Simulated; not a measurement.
# Nudged elastic band run: AlF$_{2}$H$_{2}$Si, charge -1

input.yaml

```yaml
crystal:
  periodic: [false, false, false]
  atoms:
    - { symbol: F, position_ang: [1.485751, -0.213063, 1.846236] }
    - { symbol: Al, position_ang: [0.633548, -0.531206, 0.390617] }
    - { symbol: F, position_ang: [0.953723, -2.179357, 0.035552] }
    - { symbol: Si, position_ang: [-0.402625, 1.090759, -1.06956] }
    - { symbol: H, position_ang: [-1.560514, 0.090715, -1.357682] }
    - { symbol: H, position_ang: [-1.109893, 1.742153, 0.154836] }
total_charge: -1
basis:
  gaussian: { orbitals: def2-SVP }
hamiltonian:
  xc: pbe
neb:
  order_check: false
  images: 7
  f_tol: 0.05
  max_iterations: 60
  final_atoms:
    - { symbol: F, position_ang: [1.52579312, -0.19513634, 1.81536995] }
    - { symbol: Al, position_ang: [0.54329627, -0.57347477, 0.46058606] }
    - { symbol: F, position_ang: [1.0571185, -2.13105596, -0.04380207] }
    - { symbol: Si, position_ang: [-1.42769937, 0.60960521, -0.27559649] }
    - { symbol: H, position_ang: [-0.65325805, 1.9577847, -0.19775349] }
    - { symbol: H, position_ang: [-1.04526047, 0.33227816, -1.75880497] }
  initial_path:
    images:
      - { positions_ang: [[1.485751, -0.213063, 1.846236], [0.633548, -0.531206, 0.390617], [0.953723, -2.179357, 0.035552], [-0.402625, 1.090759, -1.06956], [-1.560514, 0.090715, -1.357682], [-1.109893, 1.742153, 0.154836]] }
      - { positions_ang: [[1.29215128, -0.3247675, 1.8823139], [0.62681403, -0.56304697, 0.35882971], [1.18051648, -2.0885071, 0.01664075], [-0.46356143, 0.99678132, -1.0954202], [-1.68007376, 0.16605474, -1.1766895], [-0.9558566, 1.81348652, 0.01432434]] }
      - { positions_ang: [[1.09855155, -0.436472, 1.9183918], [0.62008006, -0.59488794, 0.32704242], [1.40730996, -1.9976572, -0.00227049], [-0.52449786, 0.90280363, -1.1212804], [-1.79963352, 0.24139447, -0.99569701], [-0.8018202, 1.88482004, -0.12618732]] }
      - { positions_ang: [[0.90495183, -0.54817649, 1.9544697], [0.6133461, -0.62672891, 0.29525513], [1.63410344, -1.90680731, -0.02118174], [-0.58543428, 0.80882595, -1.1471406], [-1.91919327, 0.31673421, -0.81470451], [-0.6477838, 1.95615356, -0.26669897]] }
      - { positions_ang: [[0.7113521, -0.65988099, 1.99054759], [0.60661213, -0.65856988, 0.26346784], [1.86089691, -1.81595741, -0.04009298], [-0.64637071, 0.71484826, -1.1730008], [-2.03875303, 0.39207395, -0.63371202], [-0.4937474, 2.02748708, -0.40721063]] }
      - { positions_ang: [[0.91496236, -0.54369483, 1.94675318], [0.59078316, -0.6372961, 0.31274739], [1.65995231, -1.89473205, -0.04102025], [-0.84170288, 0.6885375, -0.94864972], [-1.69237929, 0.78350163, -0.52472239], [-0.63162567, 1.60368485, -0.74510921]] }
      - { positions_ang: [[1.11857261, -0.42750867, 1.90295877], [0.5749542, -0.61602232, 0.36202695], [1.45900771, -1.97350668, -0.04194752], [-1.03703504, 0.66222674, -0.72429864], [-1.34600554, 1.17492932, -0.41573276], [-0.76950394, 1.17988262, -1.0830078]] }
      - { positions_ang: [[1.32218286, -0.3113225, 1.85916436], [0.55912524, -0.59474855, 0.41130651], [1.25806311, -2.05228132, -0.0428748], [-1.23236721, 0.63591597, -0.49994756], [-0.9996318, 1.56635701, -0.30674312], [-0.9073822, 0.75608039, -1.42090638]] }
      - { positions_ang: [[1.52579312, -0.19513634, 1.81536995], [0.54329627, -0.57347477, 0.46058606], [1.0571185, -2.13105596, -0.04380207], [-1.42769937, 0.60960521, -0.27559649], [-0.65325805, 1.9577847, -0.19775349], [-1.04526047, 0.33227816, -1.75880497]] }
```

Command:

```bash
$ dft run input.yaml --threads 1 --pin off --max-ram 2048MiB --backend cpu --events-out ev --progress --plain --runs-dir out
```

Output, in part (warnings, iteration lines, the closing report on the highest movable image, with atoms numbered from 0):

```
NEB end point (image 0): max|allowed force component| = 1.102e-2 eV/Å (the criterion of neb.relax_end_points is 1.000e-2)
NEB end point (image 8): max|allowed force component| = 9.436e-3 eV/Å (the criterion of neb.relax_end_points is 1.000e-2)
NEB iter   1: max|band force component| = 1.860e2 eV/Å  barrier→ = 54.1202 eV  barrier← = 54.1202 eV  Δτ_max = 0.2000 Å  (237 SCF iters)
NEB iter   2: max|band force component| = 6.816e1 eV/Å  barrier→ = 18.1993 eV  barrier← = 18.1993 eV  Δτ_max = 0.1981 Å  (229 SCF iters)
NEB iter   3: max|band force component| = 3.727e1 eV/Å  barrier→ = 9.3891 eV  barrier← = 9.3891 eV  Δτ_max = 0.1639 Å  (228 SCF iters)
NEB iter   4: max|band force component| = 1.651e1 eV/Å  barrier→ = 3.7645 eV  barrier← = 3.7645 eV  Δτ_max = 0.1551 Å  (209 SCF iters)
NEB iter   5: max|band force component| = 6.651e0 eV/Å  barrier→ = 1.3842 eV  barrier← = 1.3842 eV  Δτ_max = 0.1455 Å  (206 SCF iters)
NEB iter   6: max|band force component| = 2.245e0 eV/Å  barrier→ = 0.4196 eV  barrier← = 0.4196 eV  Δτ_max = 0.1420 Å  (205 SCF iters)
NEB iter   7: max|band force component| = 7.682e-1 eV/Å  barrier→ = 0.1121 eV  barrier← = 0.1121 eV  Δτ_max = 0.0711 Å  (198 SCF iters)
NEB iter   8: max|band force component| = 2.883e-1 eV/Å  barrier→ = 0.1104 eV  barrier← = 0.1104 eV  CI = image 4  Δτ_max = 0.0556 Å  (201 SCF iters)
NEB iter   9: max|band force component| = 9.550e-2 eV/Å  barrier→ = 0.1103 eV  barrier← = 0.1102 eV  CI = image 4  Δτ_max = 0.0244 Å  (200 SCF iters)
NEB iter  10: max|band force component| = 4.944e-2 eV/Å  barrier→ = 0.1103 eV  barrier← = 0.1103 eV  CI = image 4  Δτ_max = 0.0000 Å  (383 SCF iters)
Total energy: -19923.57849886 eV, -732.1780051467 hartree
Atom 0 at     0.525367    -0.590191     1.964096 Å, force    -0.001281    -0.000085    -0.002080 eV/Å
Atom 1 at     0.606337    -0.589241     0.249839 Å, force     0.001184    -0.000889    -0.000280 eV/Å
Atom 2 at     1.837771    -1.733123    -0.102272 Å, force     0.003618    -0.002581     0.001619 eV/Å
Atom 3 at    -0.699233     0.717269    -1.332712 Å, force     0.004925     0.005139    -0.001276 eV/Å
Atom 4 at    -1.904416     0.294592    -0.422161 Å, force    -0.003833     0.002754     0.005041 eV/Å
Atom 5 at    -0.365837     1.900696    -0.356792 Å, force    -0.004613    -0.004338    -0.003023 eV/Å
Dipole moment:     0.376179    -0.376435     0.428713 e Å
```

The forces met the threshold. A vibrational analysis at the climbing image gives one clearly imaginary mode, 121i cm⁻¹: a first-order saddle point. Limits of this set-up: an anion without diffuse functions, the dipole of an ion depends on the origin.

Final band (atoms are numbered from 1 in the order of the input):

| image | path coordinate (Å) | energy (kcal/mol) | dihedral F1–Al2–Si4–H5 (°) |
| --- | --- | --- | --- |
| 0 | 0.00 | 0.0 | -144 |
| 1 | 0.54 | 0.4 | -119 |
| 2 | 1.07 | 1.2 | -92 |
| 3 | 1.61 | 2.1 | -67 |
| 4 | 2.15 | 2.5 | -45 |
| 5 | 2.68 | 2.1 | -22 |
| 6 | 3.21 | 1.2 | 1 |
| 7 | 3.75 | 0.4 | 26 |
| 8 | 4.28 | 0.0 | 50 |

The run took 83 s on 1 thread of Intel(R) Xeon(R) Platinum 8559C (Emerald Rapids), on a shared host, peak memory 0.16 GiB.
